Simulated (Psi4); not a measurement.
Input for Psi4:
```
memory 2 GB

molecule mol {
-1 1
  C     0.127599    0.002351    0.979809
  C     0.049146   -0.650135   -0.428757
  C     0.030200    0.650860   -0.429411
  H    -1.005144   -0.013916    1.436906
  H    -0.096327   -1.508647   -1.082620
  H    -0.140201    1.504114   -1.084134
}

set basis 3-21g
set reference rks

energy('pbe0')
print_variables()
```

Give the number of basis functions at the level PBE0/3-21G in Psi4.

33

Estimate the nuclear repulsion energy that PBE0/3-21G returns for this input.

56.2305 Eh

Give the total energy at the level PBE0/3-21G.

-115.089865 Ha

A gas-phase anion may not be bound at this level; its values then depend on the basis.
